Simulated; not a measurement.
**Molecular dynamics of ClFGeH$_{2}$**

input.yaml

```yaml
crystal:
  periodic: [false, false, false]
  atoms:
    - { symbol: Ge, position_ang: [-0.259366, 0.041076, 0.342295] }
    - { symbol: H, position_ang: [0.972884, -0.0658, 1.40123] }
    - { symbol: F, position_ang: [1.74317, -0.008893, 0.363432] }
    - { symbol: H, position_ang: [-0.572913, 1.198232, -0.641883] }
    - { symbol: Cl, position_ang: [-0.883375, -1.711313, -0.757074] }
basis:
  gaussian: { orbitals: def2-SVP }
hamiltonian:
  xc: pbe0
md:
  timestep: 0.5
  n_steps: 200
  ensemble: nve
  temperature: 300.0
  initial_velocities: maxwell_boltzmann
  seed: 11831
```

Command:

```bash
$ dft run input.yaml --threads 1 --pin off --max-ram 2048MiB --backend cpu --events-out ev --progress --plain --runs-dir out
```

It starts at the highest image of a converged band, a first-order saddle point between two minima.

Output, in part (one step line in 7, the closing report, with atoms numbered from 0):

```
md step     0: t =     0.00 fs  T =   300.0 K  F+E_penalty+E_count = -71762.61380807 eV  E_kin = 0.116334 eV  conserved = -71762.49747407 eV  (26 SCF iters)
md step     7: t =     3.50 fs  T =   239.9 K  F+E_penalty+E_count = -71762.59021288 eV  E_kin = 0.093032 eV  conserved = -71762.49718060 eV  (31 SCF iters)
md step    14: t =     7.00 fs  T =   486.6 K  F+E_penalty+E_count = -71762.68569804 eV  E_kin = 0.188680 eV  conserved = -71762.49701846 eV  (27 SCF iters)
md step    21: t =    10.50 fs  T =  1002.3 K  F+E_penalty+E_count = -71762.88856214 eV  E_kin = 0.388669 eV  conserved = -71762.49989287 eV  (27 SCF iters)
md step    28: t =    14.00 fs  T =  1655.3 K  F+E_penalty+E_count = -71763.14362777 eV  E_kin = 0.641895 eV  conserved = -71762.50173249 eV  (26 SCF iters)
md step    35: t =    17.50 fs  T =  1425.3 K  F+E_penalty+E_count = -71763.04891319 eV  E_kin = 0.552708 eV  conserved = -71762.49620550 eV  (27 SCF iters)
md step    42: t =    21.00 fs  T =  1797.2 K  F+E_penalty+E_count = -71763.19060060 eV  E_kin = 0.696926 eV  conserved = -71762.49367413 eV  (25 SCF iters)
md step    49: t =    24.50 fs  T =  1960.5 K  F+E_penalty+E_count = -71763.25734702 eV  E_kin = 0.760262 eV  conserved = -71762.49708536 eV  (27 SCF iters)
md step    56: t =    28.00 fs  T =  2523.2 K  F+E_penalty+E_count = -71763.48211049 eV  E_kin = 0.978431 eV  conserved = -71762.50367923 eV  (27 SCF iters)
md step    63: t =    31.50 fs  T =  2471.8 K  F+E_penalty+E_count = -71763.46220810 eV  E_kin = 0.958497 eV  conserved = -71762.50371084 eV  (24 SCF iters)
md step    70: t =    35.00 fs  T =  1912.9 K  F+E_penalty+E_count = -71763.23890954 eV  E_kin = 0.741790 eV  conserved = -71762.49711907 eV  (31 SCF iters)
md step    77: t =    38.50 fs  T =  1730.7 K  F+E_penalty+E_count = -71763.16537002 eV  E_kin = 0.671137 eV  conserved = -71762.49423254 eV  (31 SCF iters)
md step    84: t =    42.00 fs  T =  1575.0 K  F+E_penalty+E_count = -71763.10626406 eV  E_kin = 0.610744 eV  conserved = -71762.49551970 eV  (32 SCF iters)
md step    91: t =    45.50 fs  T =  1955.8 K  F+E_penalty+E_count = -71763.25963397 eV  E_kin = 0.758416 eV  conserved = -71762.50121799 eV  (30 SCF iters)
md step    98: t =    49.00 fs  T =  2018.4 K  F+E_penalty+E_count = -71763.28217418 eV  E_kin = 0.782707 eV  conserved = -71762.49946756 eV  (31 SCF iters)
md step   105: t =    52.50 fs  T =  2200.3 K  F+E_penalty+E_count = -71763.35499032 eV  E_kin = 0.853242 eV  conserved = -71762.50174865 eV  (31 SCF iters)
md step   112: t =    56.00 fs  T =  2221.3 K  F+E_penalty+E_count = -71763.36556449 eV  E_kin = 0.861386 eV  conserved = -71762.50417873 eV  (28 SCF iters)
md step   119: t =    59.50 fs  T =  1744.3 K  F+E_penalty+E_count = -71763.17253811 eV  E_kin = 0.676399 eV  conserved = -71762.49613877 eV  (30 SCF iters)
md step   126: t =    63.00 fs  T =  1762.4 K  F+E_penalty+E_count = -71763.17546896 eV  E_kin = 0.683429 eV  conserved = -71762.49204042 eV  (31 SCF iters)
md step   133: t =    66.50 fs  T =  1729.6 K  F+E_penalty+E_count = -71763.16668917 eV  E_kin = 0.670717 eV  conserved = -71762.49597214 eV  (31 SCF iters)
md step   140: t =    70.00 fs  T =  2272.7 K  F+E_penalty+E_count = -71763.38515887 eV  E_kin = 0.881317 eV  conserved = -71762.50384220 eV  (30 SCF iters)
md step   147: t =    73.50 fs  T =  2170.8 K  F+E_penalty+E_count = -71763.34313697 eV  E_kin = 0.841791 eV  conserved = -71762.50134590 eV  (30 SCF iters)
md step   154: t =    77.00 fs  T =  2009.5 K  F+E_penalty+E_count = -71763.27879289 eV  E_kin = 0.779241 eV  conserved = -71762.49955167 eV  (31 SCF iters)
md step   161: t =    80.50 fs  T =  1874.0 K  F+E_penalty+E_count = -71763.22784716 eV  E_kin = 0.726693 eV  conserved = -71762.50115390 eV  (30 SCF iters)
md step   168: t =    84.00 fs  T =  1339.8 K  F+E_penalty+E_count = -71763.01502534 eV  E_kin = 0.519555 eV  conserved = -71762.49546998 eV  (30 SCF iters)
md step   175: t =    87.50 fs  T =  1358.7 K  F+E_penalty+E_count = -71763.02078344 eV  E_kin = 0.526874 eV  conserved = -71762.49390958 eV  (31 SCF iters)
md step   182: t =    91.00 fs  T =  1324.9 K  F+E_penalty+E_count = -71763.01046746 eV  E_kin = 0.513770 eV  conserved = -71762.49669783 eV  (26 SCF iters)
md step   189: t =    94.50 fs  T =  1787.9 K  F+E_penalty+E_count = -71763.19808515 eV  E_kin = 0.693299 eV  conserved = -71762.50478592 eV  (30 SCF iters)
md step   196: t =    98.00 fs  T =  1717.1 K  F+E_penalty+E_count = -71763.16886077 eV  E_kin = 0.665867 eV  conserved = -71762.50299360 eV  (30 SCF iters)
md step   200: t =   100.00 fs  T =  1052.7 K  F+E_penalty+E_count = -71762.90339025 eV  E_kin = 0.408203 eV  conserved = -71762.49518775 eV  (26 SCF iters)
Total energy: -71762.90341100 eV, -2637.2380577113 hartree
Atom 0 at    -0.699243     0.074353     0.343545 Å, force     0.212028     0.321420     1.009172 eV/Å
Atom 1 at     2.481966    -0.442201     0.011607 Å, force     3.603417     1.597988     2.100561 eV/Å
Atom 2 at     3.293951    -0.045644     0.500519 Å, force    -3.628288    -1.662048    -2.123483 eV/Å
Atom 3 at    -1.050813     1.023367    -0.840664 Å, force    -0.181263     0.340076    -0.535250 eV/Å
Atom 4 at    -0.842573    -1.744120    -0.787937 Å, force    -0.005893    -0.597435    -0.451001 eV/Å
Dipole moment:    -0.368412     0.117886    -0.063251 e Å
```

The run went to its last step. The conserved energy stayed within 1.5 meV per atom of its start (net change 0.46 meV per atom), so the integration is sound. The kinetic energy rose, since the run started high on the potential surface and went downhill. It ends in pieces (ClGeH + FH), so much of that is their flight and rotation, not heat. A run of 0.1 ps of so small a system gives no equilibrium averages. The orbitals stay closed-shell, which can raise the energy where a bond breaks towards radicals; this wasn't checked here.

Between its relaxed ends the band would form H2–F3 and break Ge1–H2, Ge1–F3. These pairs go: H2–F3 1.29 → 1.03 Å, Ge1–H2 1.63 → 3.24 Å, Ge1–F3 2.00 → 4.00 Å. In the last frame they stand as after the step (other bonds may differ from the relaxed reactants and products). It ends as ClGeH + FH. Pairs count as bonded within 1.25 times the sum of covalent radii (0.12 Å more for H–H).

Last frame:

```xyz
5
Properties=species:S:1:pos:R:3
Ge -0.699 0.074 0.344
H 2.482 -0.442 0.012
F 3.294 -0.046 0.500
H -1.051 1.023 -0.841
Cl -0.843 -1.744 -0.788
```

Time of the run: 5.7 min on 1 thread of Intel(R) Xeon(R) Platinum 8488C (Sapphire Rapids), with other jobs on the host, peak memory 0.16 GiB.
